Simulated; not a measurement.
ClH₅OSi₂ (`O[SiH2][SiH2]Cl`). Charge 0, multiplicity 1.

```xyz
9

O    -1.018    1.732   -0.052
Si   -0.776    0.259   -0.753
Si    0.697   -0.976    0.598
Cl    2.151    0.402    1.148
H    -0.239    2.177    0.288
H    -2.108   -0.384   -0.868
H    -0.173    0.374   -2.111
H     0.087   -1.488    1.851
H     1.377   -2.096   -0.101
```

(1) What are the harmonic wavenumbers in cm⁻¹ at PBE0-D4/def2-TZVP (finite differences of forces, unscaled)? (Best estimate.)

(2) Is this a minimum?

(3) Give the ideal-gas thermochemistry at 298.15 K and 1 bar (rigid rotor, harmonic oscillator; point group C1, symmetry number 1).

(4) And at 400, 500, 600, 800 and 1000 K?

## Answers

(1) Computed: 44, 94, 201, 277, 402, 413, 531, 559, 679, 714, 793, 824, 882, 919, 934, 956, 2196, 2222, 2234, 2240, 3898.

(2) Yes, all 21 modes are real.

(3) Zero-point energy 131.7 kJ/mol; H(298) − E = 152.5 kJ/mol; entropy 353.2 J/(mol·K), of which translation 167.8, rotation 114.9, vibration 70.6; G(298) − E = 47.2 kJ/mol. Modes under 100 cm⁻¹ are hindered rotations or soft bends, so the harmonic entropy is rough.

(4) 
```json
{"T (K)": "400", "H − E (kJ/mol)": "164.4", "S (J/mol/K)": "387.3", "G − E (kJ/mol)": "9.5"}
{"T (K)": "500", "H − E (kJ/mol)": "177.6", "S (J/mol/K)": "416.8", "G − E (kJ/mol)": "-30.8"}
{"T (K)": "600", "H − E (kJ/mol)": "192.0", "S (J/mol/K)": "442.9", "G − E (kJ/mol)": "-73.8"}
{"T (K)": "800", "H − E (kJ/mol)": "223.2", "S (J/mol/K)": "487.8", "G − E (kJ/mol)": "-167.0"}
{"T (K)": "1000", "H − E (kJ/mol)": "256.9", "S (J/mol/K)": "525.4", "G − E (kJ/mol)": "-268.4"}
```

Wall times of runs on this molecule (9 atoms): PBE0-D4/def2-TZVP relaxation, 32 s; PBE0-D4/def2-TZVP vibrational analysis, 93 s. They ran on 2 threads (processor not recorded). The program was a development build.
